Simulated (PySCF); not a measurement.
# Vertical ionisation of several complexes

Computed with PySCF 2.14.0, PBE0, def2-SVP on the ligands and scalar-relativistic core potentials on the metal (def2; Stuttgart 1997 for actinides; CRENBL for Ra), no spin-orbit coupling, vacuum. One electron is taken off at the relaxed geometry; the lower of the one or two spin states computed is given. Charges are Mulliken's.

```csv
compound,state,point group,M–first ligand (Å),ionisation energy (eV),−ε(HOMO) (eV),state after,change of charge on M (e),spin on M after (e)
Bi(CH3)3,singlet,C3v,2.276,8.47,6.52,doublet,0.32,0.52
TlCl3(NH3),singlet,C3,2.417,10.46,8.51,doublet,0.11,-0.04
Hg(NCS)2,singlet,C2v,1.952,8.86,7.21,doublet,0.14,-0.02
LuO(OH),singlet,Cs,1.799,8.40,6.18,doublet,0.57,0.02
BiSF,singlet,Cs,2.305,9.32,7.22,doublet,0.44,-0.10
```

(1) What follows for compound BiH5, state singlet, point group D3h, M–first ligand (Å) 1.826?

One start shape was tried for each compound. Distances are means of the shortest metal–ligand contacts. Open shells may have lower solutions than those found. Ligands: NCS thiocyanate bound by N. Where the spin on M lies well between 0 and 1 the hole is shared, which such functionals overdo.

## Answers

(1) ionisation energy (eV): 8.11, −ε(HOMO) (eV): 6.05, state after: doublet, change of charge on M (e): -0.07, spin on M after (e): -0.23.

Time and hardware: 19 timed runs behind this (inputs of 3 to 13 atoms) needed 0.6 s to 3.2 min of wall time each (median 9.5 s), on 2 threads of various AMD EPYC, Arm Neoverse and Intel Xeon processors. The hosts were shared with other jobs, which can slow a run.
